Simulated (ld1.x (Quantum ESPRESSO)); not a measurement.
# PBE ultrasoft dataset for ytterbium, scalar-relativistic all-electron reference.

```
Element                 : Yb
Generator               : ld1.x (Quantum ESPRESSO) 7.5
Type                    : ultrasoft
Functional              : PBE
Relativity              : scalar-relativistic
Frozen core             : [Kr] 4d10 5s2
Valence charge          : 22
Reference configuration : 4f14 5p6 5d0 6s1.5 6p0.5
Partial waves           : 6s (bound): rcut 2.90, rcutus 3.80 bohr; 6s channel at 3.7 Ry: rcut 2.90, rcutus 3.80 bohr; 5p (bound): rcut 0.65, rcutus 0.70 bohr; 6p (bound): rcut 0.65, rcutus 0.70 bohr; 5d (bound, empty): rcut 2.35, rcutus 3.20 bohr; 5d channel at 0.5 Ry: rcut 2.35, rcutus 3.20 bohr; 4f (bound): rcut 0.55, rcutus 0.65 bohr; 4f channel at 0.05 Ry: rcut 0.55, rcutus 0.65 bohr
Local potential         : all-electron potential smoothed inside 2.30 bohr (lloc = -2)
Core correction         : Bessel-smoothed model core inside 0.55 bohr
Augmentation charge     : PSQ, inside the norm-conserving radii
```

All-electron outer shells of the reference configuration (PBE, scalar-relativistic, ld1.x):

```
shell  level (eV)  outermost node (bohr)  outermost maximum (bohr)
   4d     -178.74                   0.24                      0.49
   5s      -55.77                   0.58                      1.07
   5p      -28.26                   0.62                      1.24
   6s       -4.39                   1.46                      3.24
   4f       -3.83                      –                      0.49
   6p       -1.47                   1.81                      4.60
   5d       -1.22                   0.70                      2.07
```

(1) Does the generator finish with these settings?

## Answers

(1) No. ld1.x (Quantum ESPRESSO) 7.5 stopped with "chargeps: negative rho": the pseudo-density turned negative during the self-consistent test, most likely because a state had been found with a wrong node count and its wave set to zero before. Before that it printed "Warning: n=2, l=1 expected 0 nodes, found 1".

Timing: the run behind this lasted 2 s of wall time on one thread (processor not recorded).
